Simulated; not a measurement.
The numbers below are computed, except where a source is named.
Task: The livermorium ion Lv38+ is in [Xe] 4f14 5d10. Level of theory: Dirac Kohn-Sham, BLYP, spin-unpolarised, spherical densities, finite nucleus; Fermi nuclear charge, rms radius of each element as measured or else 0.836 A^(1/3) + 0.57 fm (a radial shooting solver on a logarithmic mesh with Libxc functionals). Sub-shells are occupied by j as written (lower j first in brackets). One electron is removed from 5d5/2, 5p3/2, 5p1/2, 5d3/2 in turn, with full relaxation. Which removal costs least, and what does each cost?

Result: 5d5/2 1423.9 eV; 5d3/2 1472.1 eV; 5p3/2 1650.9 eV; 5p1/2 1962.9 eV. The 5d5/2 electron leaves first.

Cost: 5 timed runs behind this took 0.12 s of wall time each, on one thread (processor not recorded).
